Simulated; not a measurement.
Reaction (formal exchange of groups at the Si–C bond): `C[SiH2]N[SiH3]` + `CCC(Cl)Cl` → `[SiH3]N[SiH2]Cl` + `CCC(C)Cl`

Calculated with an electronic-structure code (gas phase, PBE0-D4/def2-TZVP geometries, no zero-point term in ΔE). CCSD(T)/CBS adds triple-zeta CCSD(T) − MP2 to the extrapolated MP2 energy (def2 sets, frozen cores). Functionals use def2-TZVPP. Each species was taken in one conformer, which may not be the lowest.

| level | ΔE (kJ/mol) |
| --- | --- |
| PBE-D4 | -132.0 |
| revPBE-D4 | -131.3 |
| r2SCAN | -140.1 |
| MP2/def2-QZVPP | -145.1 |

Task: What does CCSD(T)/CBS give? (An estimate is asked.)

Result: the program gave: -143.0 kJ/mol. The listed levels differ from it by 11.0, 11.7, 2.9, -2.1 kJ/mol.

Largest T1 diagnostic among the species: 0.010.

At CCSD(T), def2-SVP lies −4.2 kJ/mol from the extrapolated value and def2-TZVPP +1.0 kJ/mol. Leaving LDA and LC-ωPBE aside and taking each functional with its dispersion term where it has one, the values, not all of them listed here, spread over 15.9 kJ/mol, from BHLYP-D4 to revPBE-D4.

CCSD(T)/CBS has its own doubt, a few kJ/mol and more with outer-core shells, so smaller differences from it don't rank the levels.

Wall times of runs on species here (10 to 14 atoms): revPBE-D4/def2-TZVPP single point (4 runs), 1.4 to 2.2 s each; PBE0-D4/def2-TZVP vibrational analysis (4 runs), 1.8 to 3.1 min each. They ran on 2 to 4 threads of various Arm Neoverse and Intel Xeon processors (where recorded). Some hosts were shared, so the times are rough. The program was a development build.
